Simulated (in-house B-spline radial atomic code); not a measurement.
A radial electron density 4πr²n(r) was computed for an atom or ion in its tabulated ground configuration with an all-electron radial atomic-structure program (B-spline basis); method: Dirac-Hartree-Fock, average of configuration. Columns: r (bohr), 4πr²n(r) (electrons per bohr), bar.

```
0.000275    3.647 #
0.000348    5.196 #
 0.00044    7.331 ##
0.000556    10.25 ###
0.000704    14.25 ####
 0.00089    19.59 #####
 0.00113    26.81 #######
 0.00142    35.74 #########
  0.0018    47.45 ############
 0.00228    61.73 ###############
 0.00288    78.22 ####################
 0.00364    96.31 ########################
 0.00461    114.5 #############################
 0.00583    130.1 #################################
 0.00737    140.2 ###################################
 0.00932    142.5 ####################################
  0.0118      137 ##################################
  0.0149    128.4 ################################
  0.0189    125.1 ###############################
  0.0239    135.1 ##################################
  0.0302      157 #######################################
  0.0382    175.9 ############################################
  0.0483    173.9 ###########################################
  0.0611    153.3 ######################################
  0.0772    143.8 ####################################
  0.0977    161.7 ########################################
   0.124    171.8 ###########################################
   0.156    140.7 ###################################
   0.198    107.1 ###########################
    0.25    116.5 #############################
   0.316      122 ##############################
     0.4     84.7 #####################
   0.506    48.75 ############
    0.64    39.27 ##########
   0.809    32.13 ########
    1.02    20.56 #####
    1.29    13.07 ###
    1.64    8.708 ##
    2.07    4.803 #
    2.62    2.155 #
    3.31    1.104 
    4.19    0.634 
     5.3   0.2705 
     6.7  0.06676 
    8.48 0.008028 
    10.7 0.0004151 
    13.6 6.28e-06
```

Problem. Which atom or ion is it?
A. U+
B. Np+
C. Pa+
D. Th+

Solution. A. The area under the curve, ∫4πr²n dr = ∫r·4πr²n d(ln r) on this logarithmic grid, is 91 electrons, which only this option has. The configuration is [Rn] 5f3 7s2.

Time and hardware: a run of the calculation behind this needed 1.9 s (wall time) on one thread (processor not recorded).
